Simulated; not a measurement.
The numbers below are computed, except where a source is named.
Task: Mean orbital radii <r> (bohr) of neutral mendelevium, [Rn] 5f13 7s2, of relativity; Dirac values are averaged over j with weights 2j + 1. Spin-unpolarised spherical Kohn-Sham, BLYP, point nucleus unless stated (finite: rms radius 5.8921 fm), a radial shooting solver on a logarithmic mesh with Libxc functionals. A level marked "c x" has the speed of light scaled by that factor and shares open shells by 2j + 1; other Dirac levels either fill j = l - 1/2 first or share by 2j + 1.

shell       non-rel.
4p            0.3216
4d            0.3145
4f            0.2954
5s            0.6521
5p            0.6744
5d            0.7340
6s             1.505
6p             1.715
5f            0.9978
7s             4.560
6d (empty)     3.190
7p (empty)     6.253

Give the values at the level "Dirac, c x 1.25".

Result: 
shell       Dirac, c x 1.25  change of magnitude (%)
4p                   0.3066                    -4.65
4d                   0.3116                    -0.92
4f                   0.2980                    +0.90
5s                   0.5939                    -8.92
5p                   0.6450                    -4.36
5d                   0.7312                    -0.38
6s                    1.339                   -11.02
6p                    1.632                    -4.83
5f                    1.053                    +5.58
7s                    4.132                    -9.40
6d (empty)            3.826                   +19.94
7p (empty)            6.391                    +2.21

Of two timed runs behind this, the shorter needed 0.09 s of wall time and the longer 0.17 s, on one thread (processor not recorded).
